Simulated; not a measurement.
## A saddle search, step by step

C$_{2}$H$_{6}$ClSi, doublet, PBE-D4/def2-SVP. Settings; a guess of the unstable mode was typed too, and convergence needs a confirmed negative curvature besides the force tolerance:

```yaml
hamiltonian: {xc: pbe, dispersion: d4}
saddle:
  f_tol: 0.02
  max_steps: 40
```

Start:

```csv
atom,x (Å),y (Å),z (Å)
H1,-1.0128,-1.3615,1.2566
Si2,1.2391,-0.5017,0.0241
Cl3,1.0081,-1.4252,-1.8039
C4,-0.3648,0.4731,0.4235
C5,-1.3563,0.8592,-0.5459
H6,1.5209,-1.4841,1.0416
H7,2.4187,0.4943,-0.2106
H8,-0.2746,0.8727,1.4528
H9,-1.1357,0.5195,-1.5400
H10,-2.1042,1.4882,-0.1896
```

```json
{"step": "1", "energy less the last (meV)": "487.5", "largest force component (eV/Å)": "4.661"}
{"step": "2", "energy less the last (meV)": "-17.3", "largest force component (eV/Å)": "1.839"}
{"step": "3", "energy less the last (meV)": "0.5", "largest force component (eV/Å)": "0.579"}
{"step": "4", "energy less the last (meV)": "-2.8", "largest force component (eV/Å)": "0.263"}
{"step": "5", "energy less the last (meV)": "-1.8", "largest force component (eV/Å)": "0.107"}
{"step": "6", "energy less the last (meV)": "1.8", "largest force component (eV/Å)": "0.097"}
{"step": "7", "energy less the last (meV)": "1.2", "largest force component (eV/Å)": "0.037"}
{"step": "8", "energy less the last (meV)": "0.7", "largest force component (eV/Å)": "0.028"}
{"step": "9", "energy less the last (meV)": "0.5", "largest force component (eV/Å)": "0.025"}
{"step": "10", "energy less the last (meV)": "0.3", "largest force component (eV/Å)": "0.018"}
{"step": "11", "energy less the last (meV)": "0.2", "largest force component (eV/Å)": "0.005"}
{"step": "12", "energy less the last (meV)": "0.1", "largest force component (eV/Å)": "0.009"}
{"step": "13", "energy less the last (meV)": "0.0", "largest force component (eV/Å)": "0.004"}
{"step": "14", "energy less the last (meV)": "0.0", "largest force component (eV/Å)": "0.001"}
{"step": "15", "energy less the last (meV)": "0.0", "largest force component (eV/Å)": "0.001"}
```

Step 4, positions (Å) and forces (eV/Å):

```
atom       x       y       z      Fx      Fy      Fz
  H1  -1.019  -1.333   1.188   0.096   0.238  -0.085
 Si2   1.253  -0.484  -0.008  -0.086   0.263   0.141
 Cl3   0.996  -1.443  -1.834  -0.045  -0.038  -0.101
  C4  -0.325   0.457   0.437  -0.184   0.069  -0.245
  C5  -1.260   0.854  -0.482   0.103  -0.164   0.136
  H6   1.581  -1.492   1.040   0.059  -0.132   0.090
  H7   2.425   0.460  -0.145  -0.109  -0.032  -0.016
  H8  -0.361   0.932   1.440  -0.010  -0.179  -0.031
  H9  -1.238   0.478  -1.524   0.004   0.033   0.156
 H10  -2.113   1.505  -0.204   0.172  -0.058  -0.046
```

Step 8, positions (Å) and forces (eV/Å):

```json
{"atom": "H1", "x": "-1.053", "y": "-1.423", "z": "1.261", "Fx": "0.000", "Fy": "0.007", "Fz": "0.000"}
{"atom": "Si2", "x": "1.247", "y": "-0.465", "z": "-0.007", "Fx": "0.028", "Fy": "0.003", "Fz": "-0.024"}
{"atom": "Cl3", "x": "0.974", "y": "-1.422", "z": "-1.843", "Fx": "-0.005", "Fy": "0.006", "Fz": "0.011"}
{"atom": "C4", "x": "-0.303", "y": "0.504", "z": "0.416", "Fx": "-0.026", "Fy": "0.011", "Fz": "-0.011"}
{"atom": "C5", "x": "-1.247", "y": "0.854", "z": "-0.489", "Fx": "0.022", "Fy": "-0.002", "Fz": "0.001"}
{"atom": "H6", "x": "1.577", "y": "-1.492", "z": "1.036", "Fx": "-0.006", "Fy": "-0.004", "Fz": "0.001"}
{"atom": "H7", "x": "2.417", "y": "0.470", "z": "-0.151", "Fx": "0.000", "Fy": "-0.013", "Fz": "0.003"}
{"atom": "H8", "x": "-0.364", "y": "0.925", "z": "1.438", "Fx": "-0.008", "Fy": "0.004", "Fz": "0.004"}
{"atom": "H9", "x": "-1.217", "y": "0.475", "z": "-1.525", "Fx": "0.011", "Fy": "-0.007", "Fz": "0.000"}
{"atom": "H10", "x": "-2.094", "y": "1.510", "z": "-0.226", "Fx": "-0.017", "Fy": "-0.004", "Fz": "0.016"}
```

Step 12, positions (Å) and forces (eV/Å):

```json
{"atom": "H1", "x": "-1.061", "y": "-1.394", "z": "1.295", "Fx": "0.000", "Fy": "0.000", "Fz": "0.000"}
{"atom": "Si2", "x": "1.251", "y": "-0.463", "z": "-0.012", "Fx": "0.001", "Fy": "0.007", "Fz": "-0.003"}
{"atom": "Cl3", "x": "0.978", "y": "-1.397", "z": "-1.859", "Fx": "0.001", "Fy": "0.002", "Fz": "-0.001"}
{"atom": "C4", "x": "-0.299", "y": "0.507", "z": "0.413", "Fx": "0.000", "Fy": "-0.003", "Fz": "-0.007"}
{"atom": "C5", "x": "-1.247", "y": "0.846", "z": "-0.492", "Fx": "0.003", "Fy": "-0.002", "Fz": "0.009"}
{"atom": "H6", "x": "1.564", "y": "-1.506", "z": "1.019", "Fx": "0.001", "Fy": "-0.004", "Fz": "0.005"}
{"atom": "H7", "x": "2.432", "y": "0.461", "z": "-0.139", "Fx": "-0.004", "Fy": "-0.002", "Fz": "0.002"}
{"atom": "H8", "x": "-0.366", "y": "0.926", "z": "1.436", "Fx": "0.001", "Fy": "0.002", "Fz": "-0.002"}
{"atom": "H9", "x": "-1.209", "y": "0.468", "z": "-1.528", "Fx": "-0.003", "Fy": "0.000", "Fz": "0.000"}
{"atom": "H10", "x": "-2.105", "y": "1.486", "z": "-0.226", "Fx": "0.001", "Fy": "0.001", "Fz": "-0.003"}
```

Last step (15):

H1  (-1.065, -1.371, 1.323)
Si2  (1.253, -0.465, -0.015)
Cl3  (0.992, -1.372, -1.877)
C4  (-0.298, 0.505, 0.410)
C5  (-1.250, 0.838, -0.493)
H6  (1.554, -1.524, 1.004)
H7  (2.436, 0.458, -0.117)
H8  (-0.358, 0.934, 1.429)
H9  (-1.218, 0.452, -1.526)
H10  (-2.106, 1.481, -0.228)
(Å)

The run took about 2.6 min on 8 CPU threads of an Intel Xeon (shared host).
